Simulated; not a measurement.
Values are calculated unless marked as measured or tabulated.
Se+, configuration [Ar] 3d9.5 4s2 4p3.5 (fractional occupations, a model configuration).

Level of theory: Dirac Kohn-Sham, PBEsol, spin-unpolarised, spherical densities, finite nucleus; open shells are shared between the two j in proportion to 2j + 1; Fermi nuclear charge, rms radius 4.14 fm (a radial shooting solver on a logarithmic mesh with Libxc functionals).

Energy parts (eV):
part                       energy
total                  -66044.809
kinetic                 67623.482
electron-nucleus      -159009.154
Hartree                 27670.110
exchange-correlation    -2329.248

Orbitals (lengths in bohr, moments of r in powers of bohr; r(90%) holds 90 % of the orbital's charge):
| orbital | occ. | eigenvalue (eV) | <r^2> | r(90%) | <r^4> | <r> | small-component weight |
|---|---|---|---|---|---|---|---|
| 1s1/2 | 2 | -12508.80 | 0.002619 | 0.0789 | 0.00001767 | 0.04410 | 1.52e-02 |
| 2s1/2 | 2 | -1623.682 | 0.04527 | 0.303 | 0.003551 | 0.1958 | 2.98e-03 |
| 2p1/2 | 2 | -1458.827 | 0.03489 | 0.276 | 0.002458 | 0.1686 | 2.97e-03 |
| 2p3/2 | 4 | -1417.125 | 0.03635 | 0.281 | 0.002647 | 0.1724 | 2.90e-03 |
| 3s1/2 | 2 | -229.7743 | 0.3768 | 0.853 | 0.2261 | 0.5721 | 7.12e-04 |
| 3p1/2 | 2 | -173.3660 | 0.3937 | 0.886 | 0.2637 | 0.5794 | 6.62e-04 |
| 3p3/2 | 4 | -167.4216 | 0.4078 | 0.901 | 0.2828 | 0.5897 | 6.44e-04 |
| 3d3/2 | 3.8 | -70.1010 | 0.4729 | 1.02 | 0.4924 | 0.6166 | 5.25e-04 |
| 3d5/2 | 5.7 | -69.1799 | 0.4791 | 1.03 | 0.5055 | 0.6206 | 5.20e-04 |
| 4s1/2 | 2 | -28.2546 | 3.321 | 2.53 | 17.45 | 1.706 | 1.08e-04 |
| 4p1/2 | 1.16667 | -16.6718 | 4.755 | 3.07 | 37.99 | 2.027 | 7.74e-05 |
| 4p3/2 | 2.33333 | -16.1855 | 4.924 | 3.12 | 40.72 | 2.063 | 7.50e-05 |

The highest occupied level is 4p3/2 at -16.185 eV. Summed over all electrons, <r^2> = 31.69 bohr^2, which gives a Langevin (diamagnetic) susceptibility term of -25.1 x 10^-6 cm^3/mol.

The run behind this took 0.12 s of wall time on one thread (processor not recorded).
